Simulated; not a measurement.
The oxygen ion O4+, configuration [He] 2s1 3d1 (not the ground configuration). All-electron calculation, non-relativistic Kohn-Sham, PBEsol, spin-unpolarised, spherical densities, point nucleus. Program: a radial shooting solver on a logarithmic mesh with Libxc functionals.

Normalised radial functions P(r) = r R(r), r in bohr:

```
   r/bohr * 2s (the largest magnitude, 1.09, reaches the edge; | marks zero)
  0.01229                             |   *
  0.01537                             |   *
  0.01923                             |    *
  0.02406                             |     *
   0.0301                             |      *
  0.03766                             |        *
  0.04712                             |         *
  0.05895                             |          *
  0.07375                             |           *
  0.09226                             |            *
   0.1154                             |            *
   0.1444                             |           *
   0.1807                             |        *
    0.226                             |    *
   0.2828                            *|
   0.3538                    *        |
   0.4426             *               |
   0.5537      *                      |
   0.6927  *                          |
   0.8667  *                          |
    1.084      *                      |
    1.356             *               |
    1.697                    *        |
    2.123                         *   |
    2.656                            *|
    3.323                             *
    4.157                             *
    5.201                             *
    6.507                             *
```

2s: eigenvalue -111.00 eV, 1 radial node at r = 0.271 bohr, <r> = 0.911 bohr, 90 % of the charge inside 1.40 bohr.

The run behind this needed 0.04 s on one thread of Arm Neoverse V2. The host was shared, so the time is rough.
